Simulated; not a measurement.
Input file:

```yaml
crystal:
  periodic: [false, false, false]
  atoms:
    - { symbol: Al, position_ang: [-0.059832, -0.156591, -0.544906] }
    - { symbol: Cl, position_ang: [1.372307, -0.887154, -2.04475] }
    - { symbol: O, position_ang: [-1.517205, -0.043224, -1.456425] }
    - { symbol: H, position_ang: [-1.200754, -0.339258, -2.332232] }
    - { symbol: C, position_ang: [0.29382, 0.277946, 1.311996] }
    - { symbol: H, position_ang: [1.179956, -0.265243, 1.699245] }
    - { symbol: H, position_ang: [0.506791, 1.363977, 1.403927] }
    - { symbol: H, position_ang: [-0.575083, 0.049547, 1.963146] }
basis:
  gaussian: { orbitals: def2-SVP }
hamiltonian:
  xc: pbe
  dispersion: d4
relax:
  f_tol: 0.03
  max_steps: 50
```

Run as:

```bash
$ dft run input.yaml --threads 2 --pin off --max-ram 3072MiB --backend cpu --events-out ev --progress --plain --runs-dir out
```

Hardware: 2 threads of Arm Neoverse V1, on a shared host.

Problem. Roughly how long does this run take, and how much memory?

Solution. 15 s, with a peak of 0.14 GiB, for 7 ionic steps.
